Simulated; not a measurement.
Values are calculated unless marked as measured or tabulated.
The thorium ion Th2+, configuration [Rn] 5f1 6d1.

Level of theory: scalar-relativistic Kohn-Sham, Slater X-alpha with alpha = 0.994, spin-polarised, spherical densities, point nucleus; open shells are filled with parallel spins first (spin-orbit coupling, left out, can overturn this in heavy ions) (a radial shooting solver on a logarithmic mesh with Libxc functionals).

Energy parts (eV):
| part | energy |
|---|---|
| total | -724857.96 |
| kinetic | 845872.84 |
| electron-nucleus | -1823961.56 |
| Hartree | 270840.90 |
| exchange | -17610.15 |

Orbitals (lengths in bohr, moments of r in powers of bohr; <r^-3> diverges for s and p1/2):
orbital  occ.  eigenvalue (eV)  <r^-3>   <1/r>
1s up       1        -110489.9       -   118.5
1s down     1        -110489.9       -   118.5
2s up       1        -20576.53       -   27.92
2s down     1        -20576.51       -   27.92
2p up       3        -17237.72   43700   23.56
2p down     3        -17237.70   43700   23.56
3s up       1        -5189.955       -   10.32
3s down     1        -5189.826       -   10.32
3p up       3        -4256.453   10550   9.086
3p down     3        -4256.321   10550   9.087
3d up       5        -3422.198    1197   8.457
3d down     5        -3422.086    1197   8.457
4s up       1        -1325.166       -   4.504
4s down     1        -1325.058       -   4.504
4p up       3        -1018.798    2757   3.983
4p down     3        -1018.697    2757   3.983
4d up       5        -701.8265   284.4   3.604
4d down     5        -701.7144   284.4   3.604
4f up       7        -361.8434   63.30   3.263
4f down     7        -361.6902   63.31   3.263
5s up       1        -304.8226       -   2.020
5s down     1        -304.2725       -   2.021
5p up       3        -210.6123   639.3   1.747
5p down     3        -209.9077   641.2   1.749
5d up       5        -109.1992   53.10   1.444
5d down     5        -108.2968   53.38   1.447
5f up       1         -19.4203   4.953  0.8907
5f down     0         -18.0365   5.099  0.9022
6s up       1         -61.7154       -  0.8675
6s down     1         -60.2855       -  0.8708
6p up       3         -38.6501   107.7  0.7012
6p down     3         -37.0168   109.4  0.7059
6d up       1         -16.7322   5.540  0.4790
6d down     0         -14.7863   5.673  0.4824

The highest occupied level is 6d up at -16.732 eV. The configuration is held as typed, so some empty levels lie below it. The density falls to 0.001 e/bohr^3 at r = 3.95 bohr. Spin moment in Bohr magnetons: 2. Summed over all electrons, <r^2> = 58.09 bohr^2, which gives a Langevin (diamagnetic) susceptibility term of -46 x 10^-6 cm^3/mol.

The calculation behind this took 0.34 s of wall time on one thread (processor not recorded).
